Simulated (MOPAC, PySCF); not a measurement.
[Zr(OCH3)4], neutral singlet in the gas phase. 

Cartesian coordinates (Å):
```xyz
21

Zr     0.2585     0.1400    -0.1171
O      0.9978    -0.0837    -1.8959
C      1.5299    -0.2454    -3.1661
H      1.9656     0.6998    -3.5411
H      0.7549    -0.5668    -3.8871
H      2.3302    -1.0090    -3.1711
O      1.1570     1.6073     0.7775
C      1.8048     2.6499     1.4221
H      2.4017     2.2827     2.2781
H      1.0816     3.3915     1.8107
H      2.4925     3.1794     0.7359
O      0.5148    -1.4910     0.9000
C      0.6834    -2.6615     1.6238
H     -0.2880    -3.0621     1.9701
H      1.3143    -2.4927     2.5168
H      1.1704    -3.4442     1.0119
O     -1.6370     0.5276    -0.2487
C     -2.9891     0.8175    -0.3494
H     -3.2193     1.8099     0.0821
H     -3.6004     0.0679     0.1877
H     -3.3195     0.8258    -1.4053
```
Charge 0, spin multiplicity 1.

All levels are single points at this geometry (r2SCAN-D4/def2-SVP); Pople sets use spherical d functions. Orbital energies aren't observables, and empty levels follow the basis.

HF/6-31G* (LANL2DZ on Zr) in PySCF gives HOMO (eV) = -11.24.

### Question
Estimate the HOMO (eV) from each of these levels: TPSSh-D3(BJ)/def2-TZVP in PySCF; B3LYP/6-311+G** (LANL2DZ on Zr) in PySCF; B3LYP/6-31G* (LANL2DZ on Zr) in PySCF; B3LYP/LANL2DZ in PySCF; BP86/6-31G* (LANL2DZ on Zr) in PySCF; PBE/6-31G* (LANL2DZ on Zr) in PySCF; PM6 in MOPAC; PM7 in MOPAC.

### Answer

```json
[
 {"level": "TPSSh-D3(BJ)/def2-TZVP in PySCF", "HOMO (eV)": "-6.70"},
 {"level": "B3LYP/6-311+G** (LANL2DZ on Zr) in PySCF", "HOMO (eV)": "-7.30"},
 {"level": "B3LYP/6-31G* (LANL2DZ on Zr) in PySCF", "HOMO (eV)": "-7.00"},
 {"level": "B3LYP/LANL2DZ in PySCF", "HOMO (eV)": "-6.93"},
 {"level": "BP86/6-31G* (LANL2DZ on Zr) in PySCF", "HOMO (eV)": "-5.84"},
 {"level": "PBE/6-31G* (LANL2DZ on Zr) in PySCF", "HOMO (eV)": "-5.72"},
 {"level": "PM6 in MOPAC", "HOMO (eV)": "-9.62"},
 {"level": "PM7 in MOPAC", "HOMO (eV)": "-9.09"}
]
```
